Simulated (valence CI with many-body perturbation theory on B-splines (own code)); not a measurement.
## E1 transitions of Bh74+

Calculated by configuration interaction combined with many-body perturbation theory (CI+MBPT): five valence electrons over a frozen Dirac-Fock core [Ar] 3d10, radial functions for each j: 9 s, 9 p, 8 d, 6 f, 3 g, 1 h, with the one-electron correlation potential Σ1, the two-electron term Σ2, the three-electron term Σ3, Breit, model QED; selected CI, second order for the rest (own B-spline code, finite nucleus).

No measured spectrum was set against this ion. As an estimate, large intervals hold to a few tenths of a per cent, small ones and those within an open d or f shell to about a per cent. Among the levels kept, up to 560 cm⁻¹ of a level comes from second order outside the variational space, and about a tenth of that is noise between levels of different J, which matters for small intervals.

Lines 101 to 150 of 238 in falling wavelength, among levels below 1473.0 eV, chosen from the strongest by gf and those to the six lowest levels. Wavelengths and rates use the calculated energies. Electric multipoles are in the length gauge, E1 and E2 with the static RPA response of the core. Weak lines are less certain than strong ones. Lines between different terms over intervals too small for the method are left out, as are lines whose strength nearly cancels. Where a level lies close to another of its J and parity, the split of strength between their lines is uncertain. The highest levels of a list are the least certain.

Levels are named by their leading jj configuration (3d3/2^4 stands for four electrons in 3d with j = 3/2), which in mixed levels can hold well under half, so a name can repeat and another be missing. Letters in brackets count levels of one name in rising energy.

```csv
λ vac (nm),Upper,Lower,A (s⁻¹),log gf,Branch %
2.985,(4s^2 4p1/2 4p3/2 4f5/2) J=5/2 [b],(4s^2 4p1/2 4p3/2 4d3/2) J=3/2 [b],7.55e+10,-1.22,0.5
2.985,(4s^2 4p1/2 4p3/2 4f5/2) J=5/2 [a],(4s^2 4p1/2 4p3/2 4d3/2) J=5/2 [b],1.01e+11,-1.09,4.3
2.977,(4s^2 4p1/2 4p3/2 4f5/2) J=3/2 [b],(4s^2 4p1/2 4p3/2 4d3/2) J=3/2 [b],8.57e+10,-1.34,12.6
2.973,(4s^2 4p1/2 4p3/2 4f5/2) J=7/2 [b],(4s^2 4p1/2 4p3/2 4d3/2) J=5/2 [b],3.32e+10,-1.45,0.2
2.971,(4s^2 4p1/2 4d3/2 4d5/2) J=5/2 [a],(4s^2 4p1/2 4p3/2 4d3/2) J=7/2,5.85e+10,-1.33,2.8
2.966,(4s^2 4p1/2 4d3/2 4d5/2) J=9/2,(4s^2 4p1/2 4p3/2 4d3/2) J=7/2,3.55e+11,-0.33,82.5
2.960,(4s^2 4p1/2 4p3/2 4d5/2) J=3/2 [a],(4s^2 4p1/2 4p3/2^2) J=5/2,8.82e+10,-1.33,7.2
2.954,(4s^2 4p1/2 4p3/2 4f5/2) J=5/2 [b],(4s^2 4p1/2 4p3/2 4d3/2) J=5/2 [b],3.77e+11,-0.53,2.3
2.937,(4s^2 4p1/2 4p3/2 4d5/2) J=5/2 [a],(4s^2 4p1/2 4p3/2^2) J=5/2,5.79e+11,-0.35,49.7
2.927,(4s^2 4p1/2 4d3/2 4d5/2) J=7/2 [a],(4s^2 4p1/2 4p3/2 4d3/2) J=5/2 [a],4.76e+11,-0.31,49.6
2.925,(4s^2 4p1/2 4p3/2 4d5/2) J=3/2 [a],(4s^2 4p1/2 4p3/2^2) J=3/2,1.06e+12,-0.26,86.5
2.920,(4s 4p1/2^2 4p3/2 4d5/2) J=5/2 [a],(4s 4p1/2^2 4p3/2^2) J=5/2,1.14e+12,-0.06,33.7
2.919,(4s^2 4p1/2 4d3/2 4d5/2) J=5/2 [a],(4s^2 4p1/2 4p3/2 4d3/2) J=3/2 [a],3.96e+11,-0.52,19.2
2.915,(4s 4p1/2^2 4p3/2 4d5/2) J=1/2,(4s 4p1/2^2 4p3/2^2) J=3/2,1.46e+11,-1.43,7.1
2.909,(4s^2 4p1/2 4p3/2 4d5/2) J=5/2 [b],(4s^2 4p1/2^2 4f5/2) J=5/2,1.54e+11,-0.93,4.4
2.907,(4s^2 4p1/2 4d3/2 4d5/2) J=5/2 [a],(4s^2 4p1/2 4p3/2 4d3/2) J=5/2 [a],8.33e+11,-0.20,40.5
2.905,(4s 4p1/2^2 4p3/2 4d5/2) J=1/2,(4s 4p1/2^2 4p3/2^2) J=1/2,1.75e+12,-0.36,84.5
2.903,(4s^2 4p1/2 4p3/2 4d5/2) J=5/2 [a],(4s^2 4p1/2 4p3/2^2) J=3/2,3.10e+11,-0.63,26.6
2.902,(4s^2 4p1/2^2 4d5/2) J=5/2,(4s^2 4p1/2^2 4p3/2) J=3/2,1.63e+12,0.09,100.0
2.901,(4s^2 4p1/2 4d3/2 4d5/2) J=3/2 [b],(4s^2 4p1/2 4p3/2 4d3/2) J=1/2 [b],6.31e+11,-0.50,2.1
2.894,(4s^2 4p1/2 4d3/2 4d5/2) J=3/2 [b],(4s^2 4p1/2 4p3/2 4d3/2) J=3/2 [b],6.42e+11,-0.49,2.1
2.892,(4s 4p1/2^2 4p3/2 4d5/2) J=3/2 [b],(4s 4p1/2^2 4p3/2^2) J=3/2,2.13e+11,-0.97,1.9
2.887,(4s^2 4p1/2 4p3/2 4d5/2) J=3/2 [b],(4s^2 4p1/2 4p3/2^2) J=1/2,1.65e+12,-0.08,84.2
2.887,(4s^2 4p1/2 4p3/2 4d5/2) J=7/2 [b],(4s^2 4p1/2^2 4f5/2) J=5/2,9.04e+11,-0.04,31.1
2.884,(4s^2 4p1/2 4d3/2 4d5/2) J=3/2 [a],(4s^2 4p1/2 4p3/2 4d3/2) J=1/2 [a],4.22e+11,-0.68,19.6
2.883,(4s^2 4p1/2 4d3/2 4d5/2) J=3/2 [a],(4s^2 4p1/2 4p3/2 4d3/2) J=3/2 [a],1.11e+12,-0.26,51.6
2.881,(4s 4p1/2^2 4p3/2 4d5/2) J=3/2 [b],(4s 4p1/2^2 4p3/2^2) J=1/2,1.37e+12,-0.17,12.4
2.881,(4s^2 4p1/2 4d3/2 4d5/2) J=5/2 [b],(4s^2 4p1/2 4p3/2 4d3/2) J=3/2 [b],1.98e+12,0.17,9.1
2.877,(4s^2 4p1/2 4p3/2 4f5/2) J=1/2,(4s^2 4p1/2 4p3/2 4d3/2) J=1/2 [b],8.42e+11,-0.68,64.9
2.875,(4s^2 4p1/2 4p3/2 4d5/2) J=1/2,(4s^2 4p1/2 4p3/2^2) J=1/2,2.06e+12,-0.29,86.7
2.871,(4s^2 4p1/2 4d3/2 4d5/2) J=3/2 [a],(4s^2 4p1/2 4p3/2 4d3/2) J=5/2 [a],2.14e+11,-0.98,10.0
2.870,(4s^2 4p1/2 4p3/2 4f5/2) J=1/2,(4s^2 4p1/2 4p3/2 4d3/2) J=3/2 [b],1.86e+11,-1.34,14.3
2.867,(4s 4p1/2^2 4p3/2 4d5/2) J=7/2 [a],(4s 4p1/2^2 4p3/2^2) J=5/2,1.63e+12,0.20,66.1
2.866,(4s^2 4p1/2 4d3/2 4d5/2) J=1/2,(4s^2 4p1/2 4p3/2 4d3/2) J=1/2 [a],1.57e+12,-0.41,75.5
2.866,(4s^2 4p1/2 4d3/2 4d5/2) J=1/2,(4s^2 4p1/2 4p3/2 4d3/2) J=3/2 [a],4.32e+11,-0.97,20.7
2.864,(4s 4p1/2^2 4p3/2 4d5/2) J=5/2 [b],(4s 4p1/2^2 4p3/2^2) J=3/2,2.72e+12,0.30,24.5
2.857,(4s^2 4p1/2 4p3/2 4d5/2) J=3/2 [b],(4s^2 4p1/2^2 4f5/2) J=5/2,6.83e+10,-1.48,3.5
2.857,(4s^2 4p1/2 4p3/2 4f5/2) J=3/2 [c],(4s^2 4p1/2 4p3/2 4d3/2) J=1/2 [b],1.00e+12,-0.31,12.6
2.850,(4s^2 4p1/2 4p3/2 4f5/2) J=3/2 [c],(4s^2 4p1/2 4p3/2 4d3/2) J=3/2 [b],1.04e+11,-1.30,1.3
2.850,(4s^2 4p1/2 4p3/2^2) J=3/2,(4s^2 4p1/2^2 4d3/2) J=3/2,4.26e+04,-7.68,0.0
2.849,(4s 4p1/2^2 4p3/2 4d5/2) J=3/2 [a],(4s 4p1/2^2 4p3/2^2) J=5/2,2.46e+11,-0.92,7.4
2.838,(4s^2 4p1/2 4p3/2 4d5/2) J=5/2 [b],(4s^2 4p1/2 4p3/2^2) J=5/2,3.84e+11,-0.56,10.9
2.822,(4s^2 4p1/2 4p3/2 4f5/2) J=3/2 [c],(4s^2 4p1/2 4p3/2 4d3/2) J=5/2 [b],7.77e+10,-1.43,1.0
2.817,(4s^2 4p1/2 4p3/2^2) J=5/2,(4s^2 4p1/2^2 4d3/2) J=3/2,3.46e+11,-0.61,98.1
2.817,(4s^2 4p1/2 4p3/2 4d5/2) J=7/2 [b],(4s^2 4p1/2 4p3/2^2) J=5/2,2.00e+12,0.28,68.9
2.805,(4s^2 4p1/2 4p3/2 4d5/2) J=5/2 [b],(4s^2 4p1/2 4p3/2^2) J=3/2,2.96e+12,0.32,84.4
2.803,(4s^2 4p1/2 4p3/2 4f5/2) J=7/2 [b],(4s^2 4p1/2 4p3/2 4d3/2) J=7/2,8.61e+10,-1.09,0.5
2.798,(4s 4p1/2^2 4p3/2 4d5/2) J=7/2 [b],(4s 4p1/2^2 4p3/2^2) J=5/2,1.12e+12,0.02,10.0
2.792,(4s^2 4p1/2 4d3/2 4d5/2) J=7/2 [b],(4s^2 4p1/2 4p3/2 4d3/2) J=5/2 [b],2.66e+12,0.40,16.2
2.789,(4s^2 4p1/2 4p3/2 4d5/2) J=3/2 [b],(4s^2 4p1/2 4p3/2^2) J=5/2,1.58e+11,-1.13,8.1
```

The calculation behind this took 5.8 min of wall time on one thread of AMD EPYC 7R43 (Zen 3). The host was shared with other jobs, which can slow a run.
